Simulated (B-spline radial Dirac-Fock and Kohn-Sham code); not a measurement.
Method: multi-electron Dirac-Fock with separately optimised hole states, Breit and Lamb-shift corrections added in first order. Computed with a radial finite-basis atomic code. Free neutral atoms.

Q: Order these X-ray lines by photon energy, lowest first.
A. U Mβ
B. Mn Kβ3
C. Ca Kα1
D. La Lα2
E. Tb Lβ7
F. Ho Lα1

A: A (3338.9 eV), C (3690.6 eV), D (4633.7 eV), B (6486.4 eV), F (6718.5 eV), E (7461.1 eV).
